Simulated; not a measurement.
One elementary step

Start structure (BH$_{4}$O$_{2}$F, singlet), relaxed at PBE0-D4/def2-TZVP:

```
8
angstrom
B -0.4325 0.4500 -0.3769
H 0.0667 0.5398 -1.4575
O -1.5720 1.0870 -0.0156
O 0.1816 -0.3420 0.5506
H 1.5995 -1.2451 0.3577
F 2.3846 -1.7480 0.2562
H -1.9518 1.6256 -0.7121
H -0.2762 -0.3672 1.3978
```

The step: BH₃O₂ ([OH][BH][OH]) + HF → BH₂O₂F ([OH][B]([OH])[F]) + H₂; bonds formed: B1–F6, H2–H5; bonds broken: B1–H2, H5–F6. Program: an electronic-structure code. Basis: def2-TZVPP and def2-QZVPP. Cores are frozen in the correlated methods. Extrapolation: Hartree–Fock as exp(−7.88 √X), correlation as X^−2.97. Energies below are by CCSD(T) at an estimated basis limit (MP2 extrapolated from triple and quadruple zeta, plus CCSD(T) − MP2 in triple zeta).

(1) What are the electronic barrier and the energy of the step, from the start structure to the end structure? (An estimate is asked for; the value comes from the calculation.)

No T1 diagnostic of these runs exceeds 0.014.

## Answers

(1) The calculation gives: Barrier 39.13 kcal/mol; step energy -19.91 kcal/mol (downhill); reverse barrier, their difference, 59.03 kcal/mol. Barrier and step energy count from the start structure, the reverse barrier from the end structure.

The saddle point: One imaginary mode of 1154i cm⁻¹.
| pair | start (Å) | saddle (Å) | end (Å) |
| --- | --- | --- | --- |
| B1–F6 | 3.63 | 1.70 | 1.33 |
| H2–H5 | 2.97 | 1.01 | 0.75 |
| B1–H2 | 1.19 | 1.36 | 3.11 |
| H5–F6 | 0.94 | 1.17 | 2.99 |

Zero-point energy (harmonic, PBE0-D4): ZPE is 34.66 kcal/mol at the start and 32.25 kcal/mol at the saddle, so the barrier goes from 39.13 to 36.72 kcal/mol.

Labels in which every atom is bracketed show which atoms are joined, not bond orders.

For scale, one of the runs: CCSD(T)/def2-TZVPP, 180 basis functions, launched by `dft run in.yaml --threads 2 --pin off --events-out ev --progress --plain --max-ram 4352MiB`. Hardware: 2 CPU threads of an Arm Neoverse V1, shared host. Wall time 56 s; peak host memory 1.9 GiB.
